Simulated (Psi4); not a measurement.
H$_{2}$Be (SMILES [BeH2]), singlet, geometry from GFN2-xTB (such geometries of metal compounds can be far from the true shape).

Input for Psi4:
```
memory 2 GB

molecule {
0 1
Be    0.00000000    0.00000000    0.00000000
H     0.00000000    0.00000000    1.27939097
H    -0.00000000   -0.00000000   -1.27939097
}

set {
  basis def2-svp
}

energy('scf')
print_variables()
```

Q: What does this run give for the nuclear repulsion energy, dipole moment, total energy?

A: 
- nuclear repulsion energy: 3.5157 Eh
- dipole moment: 0.00 D
- total energy: -15.7516 Eh
